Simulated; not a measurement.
## Molecular dynamics of ClGeH3O

input.yaml

```yaml
crystal:
  periodic: [false, false, false]
  atoms:
    - { symbol: Ge, position_ang: [0.004868, -0.06362, -0.063486] }
    - { symbol: Cl, position_ang: [-0.123848, 0.036956, 2.094802] }
    - { symbol: H, position_ang: [1.467616, 0.082565, -0.477445] }
    - { symbol: O, position_ang: [-0.819013, 1.333277, -0.764952] }
    - { symbol: H, position_ang: [-1.752464, 1.385517, -0.530946] }
    - { symbol: H, position_ang: [-0.670759, -1.381596, -0.471573] }
basis:
  gaussian: { orbitals: def2-SVP }
hamiltonian:
  xc: pbe0
md:
  timestep: 0.5
  n_steps: 150
  ensemble: nve
  temperature: 700.0
  initial_velocities: maxwell_boltzmann
  seed: 572730
```

Launched with:

```bash
$ dft run input.yaml --threads 1 --pin off --max-ram 2048MiB --backend cpu --events-out ev --progress --plain --runs-dir out
```

It starts from a relaxed structure.

Output, in part (one step line in 2, the closing report, with atoms numbered from 0):

```
md step     0: t =     0.00 fs  T =   700.0 K  F+E_penalty+E_count = -71112.27179526 eV  E_kin = 0.361928 eV  conserved = -71111.90986726 eV  (25 SCF iters)
md step     2: t =     1.00 fs  T =   629.7 K  F+E_penalty+E_count = -71112.23435392 eV  E_kin = 0.325590 eV  conserved = -71111.90876372 eV  (25 SCF iters)
md step     4: t =     2.00 fs  T =   514.0 K  F+E_penalty+E_count = -71112.17342948 eV  E_kin = 0.265744 eV  conserved = -71111.90768521 eV  (27 SCF iters)
md step     6: t =     3.00 fs  T =   472.6 K  F+E_penalty+E_count = -71112.15213792 eV  E_kin = 0.244360 eV  conserved = -71111.90777765 eV  (26 SCF iters)
md step     8: t =     4.00 fs  T =   495.9 K  F+E_penalty+E_count = -71112.16530484 eV  E_kin = 0.256400 eV  conserved = -71111.90890440 eV  (25 SCF iters)
md step    10: t =     5.00 fs  T =   466.5 K  F+E_penalty+E_count = -71112.15062236 eV  E_kin = 0.241183 eV  conserved = -71111.90943939 eV  (25 SCF iters)
md step    12: t =     6.00 fs  T =   350.6 K  F+E_penalty+E_count = -71112.08904979 eV  E_kin = 0.181299 eV  conserved = -71111.90775109 eV  (26 SCF iters)
md step    14: t =     7.00 fs  T =   314.3 K  F+E_penalty+E_count = -71112.06998440 eV  E_kin = 0.162491 eV  conserved = -71111.90749311 eV  (26 SCF iters)
md step    16: t =     8.00 fs  T =   377.2 K  F+E_penalty+E_count = -71112.10450219 eV  E_kin = 0.195009 eV  conserved = -71111.90949366 eV  (25 SCF iters)
md step    18: t =     9.00 fs  T =   348.5 K  F+E_penalty+E_count = -71112.08955457 eV  E_kin = 0.180201 eV  conserved = -71111.90935332 eV  (25 SCF iters)
md step    20: t =    10.00 fs  T =   222.3 K  F+E_penalty+E_count = -71112.02287256 eV  E_kin = 0.114934 eV  conserved = -71111.90793856 eV  (25 SCF iters)
md step    22: t =    11.00 fs  T =   145.3 K  F+E_penalty+E_count = -71111.98243590 eV  E_kin = 0.075150 eV  conserved = -71111.90728611 eV  (23 SCF iters)
md step    24: t =    12.00 fs  T =   191.8 K  F+E_penalty+E_count = -71112.00717018 eV  E_kin = 0.099180 eV  conserved = -71111.90798977 eV  (26 SCF iters)
md step    26: t =    13.00 fs  T =   283.6 K  F+E_penalty+E_count = -71112.05591883 eV  E_kin = 0.146615 eV  conserved = -71111.90930429 eV  (26 SCF iters)
md step    28: t =    14.00 fs  T =   293.6 K  F+E_penalty+E_count = -71112.06071258 eV  E_kin = 0.151813 eV  conserved = -71111.90889940 eV  (25 SCF iters)
md step    30: t =    15.00 fs  T =   276.9 K  F+E_penalty+E_count = -71112.05051189 eV  E_kin = 0.143194 eV  conserved = -71111.90731790 eV  (26 SCF iters)
md step    32: t =    16.00 fs  T =   372.0 K  F+E_penalty+E_count = -71112.10098065 eV  E_kin = 0.192327 eV  conserved = -71111.90865358 eV  (25 SCF iters)
md step    34: t =    17.00 fs  T =   458.0 K  F+E_penalty+E_count = -71112.14653682 eV  E_kin = 0.236806 eV  conserved = -71111.90973119 eV  (25 SCF iters)
md step    36: t =    18.00 fs  T =   416.7 K  F+E_penalty+E_count = -71112.12408630 eV  E_kin = 0.215476 eV  conserved = -71111.90861063 eV  (25 SCF iters)
md step    38: t =    19.00 fs  T =   349.9 K  F+E_penalty+E_count = -71112.08843964 eV  E_kin = 0.180912 eV  conserved = -71111.90752808 eV  (26 SCF iters)
md step    40: t =    20.00 fs  T =   376.9 K  F+E_penalty+E_count = -71112.10252869 eV  E_kin = 0.194865 eV  conserved = -71111.90766339 eV  (26 SCF iters)
md step    42: t =    21.00 fs  T =   482.5 K  F+E_penalty+E_count = -71112.15834972 eV  E_kin = 0.249470 eV  conserved = -71111.90887964 eV  (26 SCF iters)
md step    44: t =    22.00 fs  T =   536.0 K  F+E_penalty+E_count = -71112.18678274 eV  E_kin = 0.277135 eV  conserved = -71111.90964735 eV  (25 SCF iters)
md step    46: t =    23.00 fs  T =   474.7 K  F+E_penalty+E_count = -71112.15362749 eV  E_kin = 0.245444 eV  conserved = -71111.90818324 eV  (26 SCF iters)
md step    48: t =    24.00 fs  T =   443.9 K  F+E_penalty+E_count = -71112.13710914 eV  E_kin = 0.229505 eV  conserved = -71111.90760389 eV  (26 SCF iters)
md step    50: t =    25.00 fs  T =   494.0 K  F+E_penalty+E_count = -71112.16475373 eV  E_kin = 0.255394 eV  conserved = -71111.90935991 eV  (25 SCF iters)
md step    52: t =    26.00 fs  T =   462.7 K  F+E_penalty+E_count = -71112.14851797 eV  E_kin = 0.239239 eV  conserved = -71111.90927911 eV  (25 SCF iters)
md step    54: t =    27.00 fs  T =   340.7 K  F+E_penalty+E_count = -71112.08407690 eV  E_kin = 0.176166 eV  conserved = -71111.90791097 eV  (26 SCF iters)
md step    56: t =    28.00 fs  T =   267.1 K  F+E_penalty+E_count = -71112.04540476 eV  E_kin = 0.138077 eV  conserved = -71111.90732731 eV  (27 SCF iters)
md step    58: t =    29.00 fs  T =   307.9 K  F+E_penalty+E_count = -71112.06724593 eV  E_kin = 0.159191 eV  conserved = -71111.90805463 eV  (26 SCF iters)
md step    60: t =    30.00 fs  T =   381.7 K  F+E_penalty+E_count = -71112.10672288 eV  E_kin = 0.197332 eV  conserved = -71111.90939063 eV  (25 SCF iters)
md step    62: t =    31.00 fs  T =   353.4 K  F+E_penalty+E_count = -71112.09197532 eV  E_kin = 0.182701 eV  conserved = -71111.90927434 eV  (25 SCF iters)
md step    64: t =    32.00 fs  T =   253.5 K  F+E_penalty+E_count = -71112.03848725 eV  E_kin = 0.131087 eV  conserved = -71111.90739995 eV  (25 SCF iters)
md step    66: t =    33.00 fs  T =   259.0 K  F+E_penalty+E_count = -71112.04186792 eV  E_kin = 0.133907 eV  conserved = -71111.90796076 eV  (26 SCF iters)
md step    68: t =    34.00 fs  T =   322.3 K  F+E_penalty+E_count = -71112.07604902 eV  E_kin = 0.166627 eV  conserved = -71111.90942220 eV  (25 SCF iters)
md step    70: t =    35.00 fs  T =   295.7 K  F+E_penalty+E_count = -71112.06161893 eV  E_kin = 0.152865 eV  conserved = -71111.90875430 eV  (25 SCF iters)
md step    72: t =    36.00 fs  T =   229.4 K  F+E_penalty+E_count = -71112.02625254 eV  E_kin = 0.118590 eV  conserved = -71111.90766234 eV  (26 SCF iters)
md step    74: t =    37.00 fs  T =   239.2 K  F+E_penalty+E_count = -71112.03124553 eV  E_kin = 0.123654 eV  conserved = -71111.90759172 eV  (24 SCF iters)
md step    76: t =    38.00 fs  T =   332.5 K  F+E_penalty+E_count = -71112.08059642 eV  E_kin = 0.171939 eV  conserved = -71111.90865716 eV  (25 SCF iters)
md step    78: t =    39.00 fs  T =   391.9 K  F+E_penalty+E_count = -71112.11236556 eV  E_kin = 0.202629 eV  conserved = -71111.90973631 eV  (25 SCF iters)
md step    80: t =    40.00 fs  T =   319.7 K  F+E_penalty+E_count = -71112.07394908 eV  E_kin = 0.165287 eV  conserved = -71111.90866236 eV  (26 SCF iters)
md step    82: t =    41.00 fs  T =   236.8 K  F+E_penalty+E_count = -71112.02960177 eV  E_kin = 0.122449 eV  conserved = -71111.90715298 eV  (26 SCF iters)
md step    84: t =    42.00 fs  T =   281.9 K  F+E_penalty+E_count = -71112.05439918 eV  E_kin = 0.145766 eV  conserved = -71111.90863278 eV  (25 SCF iters)
md step    86: t =    43.00 fs  T =   324.4 K  F+E_penalty+E_count = -71112.07707423 eV  E_kin = 0.167721 eV  conserved = -71111.90935330 eV  (25 SCF iters)
md step    88: t =    44.00 fs  T =   277.3 K  F+E_penalty+E_count = -71112.05168214 eV  E_kin = 0.143355 eV  conserved = -71111.90832739 eV  (25 SCF iters)
md step    90: t =    45.00 fs  T =   235.4 K  F+E_penalty+E_count = -71112.02931030 eV  E_kin = 0.121693 eV  conserved = -71111.90761753 eV  (27 SCF iters)
md step    92: t =    46.00 fs  T =   277.1 K  F+E_penalty+E_count = -71112.05130333 eV  E_kin = 0.143279 eV  conserved = -71111.90802420 eV  (26 SCF iters)
md step    94: t =    47.00 fs  T =   355.6 K  F+E_penalty+E_count = -71112.09306344 eV  E_kin = 0.183852 eV  conserved = -71111.90921179 eV  (25 SCF iters)
md step    96: t =    48.00 fs  T =   347.6 K  F+E_penalty+E_count = -71112.08913715 eV  E_kin = 0.179708 eV  conserved = -71111.90942935 eV  (25 SCF iters)
md step    98: t =    49.00 fs  T =   252.7 K  F+E_penalty+E_count = -71112.03815656 eV  E_kin = 0.130653 eV  conserved = -71111.90750377 eV  (25 SCF iters)
md step   100: t =    50.00 fs  T =   258.2 K  F+E_penalty+E_count = -71112.04101163 eV  E_kin = 0.133516 eV  conserved = -71111.90749592 eV  (26 SCF iters)
md step   102: t =    51.00 fs  T =   366.0 K  F+E_penalty+E_count = -71112.09858882 eV  E_kin = 0.189234 eV  conserved = -71111.90935476 eV  (25 SCF iters)
md step   104: t =    52.00 fs  T =   395.7 K  F+E_penalty+E_count = -71112.11368733 eV  E_kin = 0.204588 eV  conserved = -71111.90909972 eV  (25 SCF iters)
md step   106: t =    53.00 fs  T =   351.2 K  F+E_penalty+E_count = -71112.08955534 eV  E_kin = 0.181569 eV  conserved = -71111.90798642 eV  (27 SCF iters)
md step   108: t =    54.00 fs  T =   346.6 K  F+E_penalty+E_count = -71112.08696062 eV  E_kin = 0.179225 eV  conserved = -71111.90773532 eV  (26 SCF iters)
md step   110: t =    55.00 fs  T =   410.8 K  F+E_penalty+E_count = -71112.12098516 eV  E_kin = 0.212399 eV  conserved = -71111.90858584 eV  (26 SCF iters)
md step   112: t =    56.00 fs  T =   449.6 K  F+E_penalty+E_count = -71112.14207540 eV  E_kin = 0.232470 eV  conserved = -71111.90960576 eV  (25 SCF iters)
md step   114: t =    57.00 fs  T =   369.5 K  F+E_penalty+E_count = -71112.09974888 eV  E_kin = 0.191043 eV  conserved = -71111.90870565 eV  (25 SCF iters)
md step   116: t =    58.00 fs  T =   277.3 K  F+E_penalty+E_count = -71112.05040404 eV  E_kin = 0.143368 eV  conserved = -71111.90703583 eV  (26 SCF iters)
md step   118: t =    59.00 fs  T =   325.0 K  F+E_penalty+E_count = -71112.07653421 eV  E_kin = 0.168042 eV  conserved = -71111.90849177 eV  (26 SCF iters)
md step   120: t =    60.00 fs  T =   381.0 K  F+E_penalty+E_count = -71112.10661402 eV  E_kin = 0.196974 eV  conserved = -71111.90964032 eV  (25 SCF iters)
md step   122: t =    61.00 fs  T =   316.3 K  F+E_penalty+E_count = -71112.07221242 eV  E_kin = 0.163536 eV  conserved = -71111.90867613 eV  (26 SCF iters)
md step   124: t =    62.00 fs  T =   215.5 K  F+E_penalty+E_count = -71112.01908138 eV  E_kin = 0.111403 eV  conserved = -71111.90767810 eV  (27 SCF iters)
md step   126: t =    63.00 fs  T =   187.7 K  F+E_penalty+E_count = -71112.00481825 eV  E_kin = 0.097073 eV  conserved = -71111.90774530 eV  (26 SCF iters)
md step   128: t =    64.00 fs  T =   225.6 K  F+E_penalty+E_count = -71112.02539756 eV  E_kin = 0.116621 eV  conserved = -71111.90877645 eV  (25 SCF iters)
md step   130: t =    65.00 fs  T =   220.4 K  F+E_penalty+E_count = -71112.02331173 eV  E_kin = 0.113975 eV  conserved = -71111.90933675 eV  (25 SCF iters)
md step   132: t =    66.00 fs  T =   134.9 K  F+E_penalty+E_count = -71111.97751114 eV  E_kin = 0.069734 eV  conserved = -71111.90777694 eV  (25 SCF iters)
md step   134: t =    67.00 fs  T =   127.5 K  F+E_penalty+E_count = -71111.97313716 eV  E_kin = 0.065919 eV  conserved = -71111.90721784 eV  (23 SCF iters)
md step   136: t =    68.00 fs  T =   246.3 K  F+E_penalty+E_count = -71112.03651030 eV  E_kin = 0.127371 eV  conserved = -71111.90913902 eV  (27 SCF iters)
md step   138: t =    69.00 fs  T =   308.1 K  F+E_penalty+E_count = -71112.06865711 eV  E_kin = 0.159288 eV  conserved = -71111.90936905 eV  (25 SCF iters)
md step   140: t =    70.00 fs  T =   267.8 K  F+E_penalty+E_count = -71112.04669211 eV  E_kin = 0.138486 eV  conserved = -71111.90820607 eV  (26 SCF iters)
md step   142: t =    71.00 fs  T =   241.6 K  F+E_penalty+E_count = -71112.03244491 eV  E_kin = 0.124892 eV  conserved = -71111.90755307 eV  (26 SCF iters)
md step   144: t =    72.00 fs  T =   303.2 K  F+E_penalty+E_count = -71112.06479643 eV  E_kin = 0.156781 eV  conserved = -71111.90801523 eV  (26 SCF iters)
md step   146: t =    73.00 fs  T =   400.6 K  F+E_penalty+E_count = -71112.11630857 eV  E_kin = 0.207142 eV  conserved = -71111.90916615 eV  (25 SCF iters)
md step   148: t =    74.00 fs  T =   419.5 K  F+E_penalty+E_count = -71112.12601087 eV  E_kin = 0.216884 eV  conserved = -71111.90912685 eV  (25 SCF iters)
md step   150: t =    75.00 fs  T =   383.6 K  F+E_penalty+E_count = -71112.10576297 eV  E_kin = 0.198316 eV  conserved = -71111.90744660 eV  (26 SCF iters)
Total energy: -71112.10578456 eV, -2613.3216860660 hartree
Atom 0 at     0.027503    -0.080152    -0.087580 Å, force    -0.314112    -0.539429     0.742472 eV/Å
Atom 1 at    -0.165167     0.072780     2.076699 Å, force     0.193967     0.057924    -0.021376 eV/Å
Atom 2 at     1.465304     0.008042    -0.507179 Å, force     0.622695     0.123962    -0.129836 eV/Å
Atom 3 at    -0.879797     1.309670    -0.658294 Å, force     0.385393    -1.504793    -2.374466 eV/Å
Atom 4 at    -1.056613     1.843979     0.069414 Å, force    -0.688711     1.744506     2.103271 eV/Å
Atom 5 at    -0.577329    -1.459531    -0.362348 Å, force    -0.199232     0.117831    -0.320066 eV/Å
Dipole moment:     0.111877    -0.049850    -0.147936 e Å
```

All steps were run. The conserved energy stayed within 0.48 meV per atom of its start (net change 0.4 meV per atom), so the integration is sound. Over the second half the temperature averaged 0.43 of the 700 K drawn at the start: a run that starts near a minimum puts about half its kinetic energy into the potential. A run of 0.075 ps of so small a system gives no equilibrium averages.

The same pairs are bonded in the first frame and the last. Pairs count as bonded within 1.25 times the sum of covalent radii (0.12 Å more for H–H).

Last frame:

```xyz
6
Properties=species:S:1:pos:R:3
Ge 0.028 -0.080 -0.088
Cl -0.165 0.073 2.077
H 1.465 0.008 -0.507
O -0.880 1.310 -0.658
H -1.057 1.844 0.069
H -0.577 -1.460 -0.362
```

Run time: 5.9 min on 1 thread of Arm Neoverse V2, with other jobs on the host, peak memory 0.16 GiB.
